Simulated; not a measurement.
Computed with an electronic-structure code on PBE0-D4/def2-TZVP structures; ΔE is electronic, products minus reactants. CBS: MP2 limit from def2 TZ/QZ plus the TZ coupled-cluster correction, frozen cores. DFT in def2-TZVPP. B3LYP here is the variant with VWN-RPA as its local correlation; programs differ in this. def2 core potentials past Kr. For Ga, Sn outer-core shells are correlated without core-valence functions, which leaves a few kJ/mol of doubt a bond. Scalar relativity is left out up to krypton. Each species was taken in one conformer, which may not be the lowest.

`[CH3][SnH2][CH2][AlH2]` + `[OH][GaH][GaH2]` → `[CH3][SnH2][GaH2]` + `[OH][GaH][CH2][AlH2]`  (redistribution)

```tsv
level	ΔE (kJ/mol)	difference from CCSD(T)/CBS
PBE-D4	-26.9	0.6
r2SCAN-D4	-29.8	-2.3
PBE0-D4	-28.8	-1.3
B3LYP-D4	-27.9	-0.4
ωB97X-V	-27.3	0.2
ωB97M-V	-27.3	0.2
B2PLYP	-29.0	-1.5
PBE	-27.4	0.1
r2SCAN	-30.0	-2.5
PBE0	-29.3	-1.8
B3LYP	-28.8	-1.3
HF/def2-TZVPP	-30.5	-3.0
MP2/def2-TZVPP	-30.2	-2.7
SCS-MP2/def2-TZVPP	-28.2	-0.7
CCSD/def2-TZVPP	-27.8	-0.3
CCSD(T)/def2-TZVPP	-27.1	0.4
HF/def2-QZVPP	-29.3	-1.8
MP2/def2-QZVPP	-30.1	-2.6
SCS-MP2/def2-QZVPP	-28.1	-0.6
HF/CBS(def2)	-29.1	-1.6
MP2/CBS(def2)	-30.6	-3.1
CCSD/CBS(def2)	-28.2	-0.7
CCSD(T)/CBS	-27.5	0
```

Largest T1 diagnostic among the species: 0.015.

CCSD(T)/CBS has its own doubt, a few kJ/mol and more with outer-core shells, so smaller differences from it don't rank the levels.

Wall-clock times of runs on species here (7 to 13 atoms): PBE-D4/def2-TZVPP single point (4 runs), 1.6 to 4.6 s each; r2SCAN-D4/def2-TZVPP single point (4 runs), 2.8 to 8.5 s each; MP2/def2-QZVPP single point (4 runs), 15 to 41 s each; CCSD(T)/def2-TZVPP single point (4 runs), 40 s to 9.9 min each. They ran on 2 to 4 threads of various Arm Neoverse and Intel Xeon processors. The hosts were shared with other jobs. The program was a development build.
